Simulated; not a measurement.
A series at Y: from `[CH3][Y]([CH3])[CH3]`, ligands are replaced one by one, each step taking up H–F and setting free CH₄; n counts the steps. PBE0-D4/def2-TZVP geometries.

| n | molecule | HOMO energy, ωB97M-V/def2-TZVPP (eV) |
| --- | --- | --- |
| 0 | `[CH3][Y]([CH3])[CH3]` | -8.61 |
| 1 | `[CH3][Y]([CH3])[F]` | -8.77 |
| 2 | `[CH3][Y]([F])[F]` | ? |
| 3 | `[F][Y]([F])[F]` | -13.08 |

Question: By hand: fit a straight line y = ȳ + b (n − n̄) to the 3 given rows and predict n = 2.

Answer: n̄ = 1.333, ȳ = -10.153; Σ(n − n̄)(y − ȳ) = -7.397, Σ(n − n̄)² = 4.667, so b = -1.585 eV a step. Prediction: -10.153 + (-1.585) × (0.667) = -11.21 eV.

Question: By hand: compare with the computed value, -9.20 eV, and give the steps along the whole series.

Answer: The line misses by 2.01 eV (computed minus predicted). Steps: -0.16, -0.43, -3.88 eV.

One step carries most of the change, so a line is a poor guide. The highest orbital can change its character along such a series. The miss is 45.0 % of the series' range.

Wall times of runs on species here (4 to 13 atoms): PBE0-D4/def2-TZVPP single point (4 runs), 1.4 to 2.7 s each; PBE0-D4/def2-TZVP vibrational analysis (4 runs), 29 s to 1.8 min each. They ran on 2 to 4 threads of Intel Xeon 6975P-C or Intel Xeon Platinum 8259CL (where recorded). Some hosts were shared, and the program was a development build.
